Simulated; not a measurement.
CH8GeOSi can be A, `O[CH]([SiH3])[GeH3]`, or B, `CO[SiH2][GeH3]`.

Calculated with an electronic-structure code (gas phase, PBE0-D4/def2-TZVP geometries, no zero-point term in ΔE). CCSD(T)/CBS adds triple-zeta CCSD(T) − MP2 to the extrapolated MP2 energy (def2 sets, frozen cores). DFT in def2-TZVPP. B3LYP here is the variant with VWN-RPA as its local correlation; programs differ in this. For Ge outer-core shells are correlated without core-valence functions, which leaves a few kJ/mol of doubt a bond. Scalar relativity is left out up to krypton. One conformer a species, not always the lowest.

Q: Which isomer does CCSD(T)/CBS put lower? Give the gap. (Best estimate.)

A: The calculation gave: B, by 32.2 kcal/mol.

Q: Give E(B) − E(A) in kcal/mol with MP2/def2-TZVPP, PBE0-D4, r2SCAN-D4, PBE-D4, B2PLYP, B3LYP, CCSD(T)/def2-TZVPP. (Best estimate.)

A: the program gave: MP2/def2-TZVPP -31.9, PBE0-D4 -32.8, r2SCAN-D4 -33.7, PBE-D4 -31.8, B2PLYP -33.9, B3LYP -34.7, CCSD(T)/def2-TZVPP -32.2. None reverses the order clearly.

Largest T1 diagnostic: 0.012.

In def2-TZVPP, CCSD(T) changes the Hartree–Fock value by +5.0 kcal/mol (the triples alone add +0.8 kcal/mol) and MP2 changes it by +5.2 kcal/mol. From PBE to PBE0 (25 % exact exchange), in def2-TZVPP and without D4, E(B) − E(A) moves by −0.9 kcal/mol.

Wall times of runs on species here (12 atoms): PBE-D4/def2-TZVPP single point (2 runs), 2.8 to 4.7 s each; r2SCAN-D4/def2-TZVPP single point (2 runs), 6 to 9.5 s each; PBE0-D4/def2-TZVP relaxation (2 runs), 44 to 69 s each; CCSD(T)/def2-TZVPP single point (2 runs), 3.8 to 6.5 min each. They ran on 4 threads of Arm Neoverse N1 or Arm Neoverse V1. The hosts were shared, and the program was a development build.
